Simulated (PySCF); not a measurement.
A series of related molecules.

All values: PBE0/pcSseg-1 (PySCF) at GFN2-xTB geometries, gas phase, one conformer each.

Question: Rank by LUMO energy, highest first.
A. `F[C@H]([SiH2]CCl)[SiH2]C(Cl)(Cl)Cl`
B. `C=C[SiH2][C@@H](F)[SiH2]CCl`
C. `C([SiH2][C@@H]([SiH3])F)Cl`
D. `C#C[SiH2][C@@H](F)[SiH2]CCl`

Answer: C (0.02 eV), D (-0.35 eV), B (-0.66 eV), A (-1.29 eV).

Question: Rank by HOMO energy, highest first.
A. `F[C@H]([SiH3])[SiH2]CCl`
B. `[C@@H]([SiH2]C=C)([SiH2]CCl)F`
C. `F[C@H]([SiH2]CCl)[SiH2]C(F)(F)F`

Answer: B (-7.89 eV), A (-8.02 eV), C (-8.18 eV).

All values together:

```json
{"SMILES": "F[C@H]([SiH3])[SiH2]CCl", "change": "parent", "formula": "C2H8ClFSi2", "μ (D)": "2.24", "HOMO (eV)": "-8.02", "LUMO (eV)": "0.02", "lowest IAO charge (e)": "-0.528 (C)", "highest IAO charge (e)": "+0.766 (Si)", "lowest Hirshfeld charge (e)": "-0.126 (F/C)", "highest Hirshfeld charge (e)": "+0.329 (Si)"}
{"SMILES": "C=C[SiH2][C@@H](F)[SiH2]CCl", "change": "H on Si replaced by vinyl", "formula": "C4H10ClFSi2", "μ (D)": "2.63", "HOMO (eV)": "-7.89", "LUMO (eV)": "-0.66", "lowest IAO charge (e)": "-0.517 (C)", "highest IAO charge (e)": "+0.758 (Si)", "lowest Hirshfeld charge (e)": "-0.135 (C)", "highest Hirshfeld charge (e)": "+0.329 (Si)"}
{"SMILES": "C#C[SiH2][C@@H](F)[SiH2]CCl", "change": "H on Si replaced by ethynyl", "formula": "C4H8ClFSi2", "μ (D)": "2.00", "HOMO (eV)": "-8.07", "LUMO (eV)": "-0.35", "lowest IAO charge (e)": "-0.531 (C)", "highest IAO charge (e)": "+0.771 (Si)", "lowest Hirshfeld charge (e)": "-0.153 (C)", "highest Hirshfeld charge (e)": "+0.356 (Si)"}
{"SMILES": "F[C@H]([SiH2]CCl)[SiH2]C(F)(F)F", "change": "H on Si replaced by CF3", "formula": "C3H7ClF4Si2", "μ (D)": "1.80", "HOMO (eV)": "-8.18", "LUMO (eV)": "-0.63", "lowest IAO charge (e)": "-0.536 (C)", "highest IAO charge (e)": "+0.764 (Si)", "lowest Hirshfeld charge (e)": "-0.131 (C)", "highest Hirshfeld charge (e)": "+0.335 (Si)"}
{"SMILES": "F[C@H]([SiH2]CCl)[SiH2]C(Cl)(Cl)Cl", "change": "H on Si replaced by CCl3", "formula": "C3H7Cl4FSi2", "μ (D)": "1.04", "HOMO (eV)": "-8.17", "LUMO (eV)": "-1.29", "lowest IAO charge (e)": "-0.533 (C)", "highest IAO charge (e)": "+0.772 (Si)", "lowest Hirshfeld charge (e)": "-0.133 (C)", "highest Hirshfeld charge (e)": "+0.323 (Si)"}
{"SMILES": "FC([SiH2]CCl)[SiH2]CCl", "change": "H on Si replaced by CH2Cl", "formula": "C3H9Cl2FSi2", "μ (D)": "3.27", "HOMO (eV)": "-7.82", "LUMO (eV)": "0.07", "lowest IAO charge (e)": "-0.531 (C)", "highest IAO charge (e)": "+0.767 (Si)", "lowest Hirshfeld charge (e)": "-0.129 (C)", "highest Hirshfeld charge (e)": "+0.332 (Si)"}
```

Conformers: `[F:1][C@H:2]([SiH3:3])[SiH2:4][CH2:5][Cl:6]` with F1–C2–Si4–C5 63°, C2–Si4–C5–Cl6 179°; `[CH2:1]=[CH:2][SiH2:3][C@@H:4]([F:5])[SiH2:6][CH2:7][Cl:8]` with C1–C2–Si3–C4 3°, C2–Si3–C4–F5 176°, Si3–C4–Si6–C7 -131°, C4–Si6–C7–Cl8 -179°; `[CH:1]#[C:2][SiH2:3][C@@H:4]([F:5])[SiH2:6][CH2:7][Cl:8]` with C2–Si3–C4–F5 170°, Si3–C4–Si6–C7 59°, C4–Si6–C7–Cl8 58°; `[F:1][C@H:2]([SiH2:3][CH2:4][Cl:5])[SiH2:6][C:7]([F:8])([F:9])[F:10]` with F1–C2–Si3–C4 178°, C2–Si3–C4–Cl5 -173°, F1–C2–Si6–C7 -172°; `[F:1][C@H:2]([SiH2:3][CH2:4][Cl:5])[SiH2:6][C:7]([Cl:8])([Cl:9])[Cl:10]` with F1–C2–Si3–C4 172°, C2–Si3–C4–Cl5 -175°, F1–C2–Si6–C7 -148°; `[F:1][CH:2]([SiH2:3][CH2:4][Cl:5])[SiH2:6][CH2:7][Cl:8]` with F1–C2–Si3–C4 -76°, C2–Si3–C4–Cl5 -71°, F1–C2–Si6–C7 -65°, C2–Si6–C7–Cl8 -178°.

Question: Give the shifts from the parent, `F[C@H]([SiH3])[SiH2]CCl`.

Answer: 
```tsv
SMILES	change in μ (D)	change in HOMO (eV)	change in LUMO (eV)
C=C[SiH2][C@@H](F)[SiH2]CCl	+0.39	+0.13	-0.68
C#C[SiH2][C@@H](F)[SiH2]CCl	-0.24	-0.05	-0.37
F[C@H]([SiH2]CCl)[SiH2]C(F)(F)F	-0.44	-0.16	-0.65
F[C@H]([SiH2]CCl)[SiH2]C(Cl)(Cl)Cl	-1.20	-0.15	-1.31
FC([SiH2]CCl)[SiH2]CCl	+1.03	+0.20	+0.05
```

Time and hardware: 6 timed runs behind this (PBE0/pcSseg-1 NMR shielding; inputs of 14 to 18 atoms) needed 38 s to 2.1 min of wall time each (median 71 s), on one thread of Arm Neoverse N1. The hosts were shared with other jobs, which can slow a run.
